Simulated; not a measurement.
Born–Oppenheimer molecular dynamics of CH₉FOSi₃ (15 atoms, charge 0, multiplicity 1). It starts from a relaxed structure.

Theory: RKS PBE0-D4/6-31G.

```json
{
  "ensemble": "NVT, Langevin thermostat",
  "time step": "1 fs",
  "steps asked": "71",
  "set temperature": "700 K",
  "friction": "0.001 /fs",
  "seed": "413111"
}
```

First frame:

```xyz
15
Properties=species:S:1:pos:R:3
F -2.003 -0.560 0.679
C -1.589 -1.052 -0.620
Si 0.286 -0.649 -0.773
Si 1.338 -1.468 1.171
O 0.451 1.040 -0.905
Si 0.077 2.552 -0.208
H -2.191 -0.534 -1.375
H -1.802 -2.125 -0.658
H 0.812 -1.267 -2.042
H 0.888 -2.887 1.400
H 0.955 -0.641 2.363
H 2.835 -1.462 1.028
H 0.326 2.522 1.277
H -1.365 2.900 -0.458
H 0.961 3.582 -0.848
```

Question: What does the run give?

Answer: All steps were run.

```yaml
steps_done: 71
time_covered: 71 fs
mean_temperature_over_the_second_half: 388 K
spread_of_the_potential_energy_over_the_second_half: 7.5 meV per atom
mean_potential_energy_of_the_second_half_above_the_start: 39.9 meV per atom
```

The mean temperature of the second half is 45 % below the set value. A run of 0.071 ps of so small a system gives no equilibrium averages. Limits of this set-up: no polarisation functions.

Question: What happens to the structure?

Answer: The same pairs are bonded in the first frame and the last. Pairs count as bonded within 1.25 times the sum of covalent radii (0.12 Å more for H–H). Another seed would give other details.

Question: How do temperature and energy run in time?

Answer: 
```
time (fs)  T (K)  potential energy less start (eV)
      0.0    653                             0.000
      3.0    455                             0.405
      6.0    408                             0.456
      9.0    306                             0.668
     12.0    339                             0.632
     15.0    453                             0.419
     18.0    363                             0.680
     21.0    434                             0.516
     24.0    336                             0.706
     27.0    362                             0.650
     30.0    384                             0.610
     33.0    437                             0.472
     36.0    452                             0.409
     39.0    390                             0.515
     42.0    344                             0.609
     45.0    337                             0.679
     48.0    428                             0.513
     51.0    369                             0.634
     54.0    479                             0.403
     57.0    330                             0.718
     60.0    358                             0.687
     63.0    357                             0.728
     66.0    374                             0.704
     69.0    453                             0.514
```

Run time: 9.1 min on 1 thread of Arm Neoverse V1, on a shared host, peak memory 0.21 GiB.
